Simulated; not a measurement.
Program: an electronic-structure code.

Input file:

```yaml
crystal:
  lattice:
    - [10.776307, 0.0, 0.0]
    - [5.388154, 9.332556, 0.0]
    - [0.0, 0.0, 20.865879]
  atoms:
    - { symbol: Th, position: [0.1111111, 0.1111111, 0.0479251] }
    - { symbol: Th, position: [0.4444444, 0.1111111, 0.0479251] }
    - { symbol: Th, position: [0.7777778, 0.1111111, 0.0479251] }
    - { symbol: Th, position: [0.1111111, 0.4444444, 0.0479251] }
    - { symbol: Th, position: [0.4444444, 0.4444444, 0.0479251] }
    - { symbol: Th, position: [0.7777778, 0.4444444, 0.0479251] }
    - { symbol: Th, position: [0.1111111, 0.7777778, 0.0479251] }
    - { symbol: Th, position: [0.4444444, 0.7777778, 0.0479251] }
    - { symbol: Th, position: [0.7777778, 0.7777778, 0.0479251] }
    - { symbol: Th, position: [-0.1111111, 0.2222222, 0.1884866] }
    - { symbol: Th, position: [0.2222222, 0.2222222, 0.1884866] }
    - { symbol: Th, position: [0.5555556, 0.2222222, 0.1884866] }
    - { symbol: Th, position: [-0.1111111, 0.5555556, 0.1884866] }
    - { symbol: Th, position: [0.2222222, 0.5555556, 0.1884866] }
    - { symbol: Th, position: [0.5555556, 0.5555556, 0.1884866] }
    - { symbol: Th, position: [-0.1111111, 0.8888889, 0.1884866] }
    - { symbol: Th, position: [0.2222222, 0.8888889, 0.1884866] }
    - { symbol: Th, position: [0.5555556, 0.8888889, 0.1884866] }
    - { symbol: Th, position: [0.0, 0.0, 0.3290481] }
    - { symbol: Th, position: [0.3333333, 0.0, 0.3290481] }
    - { symbol: Th, position: [0.6666667, 0.0, 0.3290481] }
    - { symbol: Th, position: [0.0, 0.3333333, 0.3290481] }
    - { symbol: Th, position: [0.3333333, 0.3333333, 0.3290481] }
    - { symbol: Th, position: [0.6666667, 0.3333333, 0.3290481] }
    - { symbol: Th, position: [0.0, 0.6666667, 0.3290481] }
    - { symbol: Th, position: [0.3333333, 0.6666667, 0.3290481] }
    - { symbol: Th, position: [0.6666667, 0.6666667, 0.3290481] }
    - { symbol: C, position: [0.8560598, 0.6443115, 0.5933752] }
    - { symbol: O, position: [0.7306923, 0.7070948, 0.5981677] }
    - { symbol: O, position: [0.9814273, 0.5815282, 0.5981677] }
basis:
  ecutwfc: 420.0
kpoints:
  mp_grid: { grid: [1, 1, 1] }
hamiltonian:
  xc: pbe
  dispersion: d3bj
scf:
  occupations: { method: fermi_dirac, width: 0.15 }
  lower_state_search: "off"
  max_iter: 58
md:
  timestep: 1
  n_steps: 25
  ensemble: nve
  initial_velocities: zero
  seed: 855974
  initial_site_velocities:
    - { site: 27, velocity: [0.0, 0.0, -0.018729] }
    - { site: 28, velocity: [0.0, 0.0, -0.018729] }
    - { site: 29, velocity: [0.0, 0.0, -0.018729] }
  constraints: [{ sites: [0, 1, 2, 3, 4, 5, 6, 7, 8] }]
  masses: [{ species: Th, mass: 0.0 }]
```

Run as:

```bash
$ dft run input.yaml --threads 4 --pin off --max-ram 10240MiB --backend cpu --events-out ev --progress --plain --runs-dir out
```

**Question.** What happens when this is run?

**Answer.** The program refused the input.

```
Error: invalid value for `md.masses[].mass`: must be finite and > 0; got 0 u
```

Timing: the PBE-D3(BJ) dynamics run behind this (30 atoms in its input) lasted 0.04 s of wall time on 4 threads of Intel Xeon Platinum 8488C (Sapphire Rapids). The host was shared, so the time is rough. The program was a development build.
